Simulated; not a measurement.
Cf I, 98 electrons, occupied as [Rn] 5f10 7s2. Method: non-relativistic Kohn-Sham, PBE, spin-polarised, spherical densities, point nucleus; open shells are filled with parallel spins first (spin-orbit coupling, left out, can overturn this in heavy ions); relativity is left out, which matters for an element this heavy; computed with a radial shooting solver on a logarithmic mesh with Libxc functionals.

Normalised radial functions P(r) = r R(r), r in bohr:

```
   r/bohr * 6s down, o 6p down, + 5f down (the largest magnitude, 1.03, reaches the edge; | marks zero, & curves that meet)
 0.002233                             & *
   0.0031                             & *
 0.004304                             &  *
 0.005975                             +o *
 0.008294                             +o *
  0.01142                             + o*
  0.01586                             +* o
  0.02201                            *+   o
  0.03056                          *  +   o
  0.04242                        *    |+ o
  0.05888                          *  o +
  0.08174                         o   | * +
   0.1135                       o     |      *+
   0.1575                            o|  *        +
   0.2169                       *     |     o       +
   0.3011                     *       |      o +
    0.418                        +o   |    *
   0.5803         +       o           |            *
   0.8056  +                        o *
    1.118      +  *                   |              o
    1.552     *        +              |                      o
    2.155              *      +       |                o
    2.992                        * +  |       o
     4.12                            &| o
    5.719                             &
    7.939                             &
    11.02                             &
     15.3                             &
```

6s down: eigenvalue -37.102 eV, 5 radial nodes at r = 0.0195, 0.0720, 0.176, 0.376, 0.801 bohr, <r> = 1.57 bohr, 90 % of the charge inside 2.25 bohr. 6p down: eigenvalue -21.802 eV, 4 radial nodes at r = 0.0613, 0.168, 0.377, 0.838 bohr, <r> = 1.79 bohr, 90 % of the charge inside 2.60 bohr. 5f down: eigenvalue -10.837 eV, 1 radial node at r = 0.377 bohr, <r> = 1.10 bohr, 90 % of the charge inside 1.75 bohr.

Run time: the calculation behind this took 0.39 s (wall time) on one thread (processor not recorded).
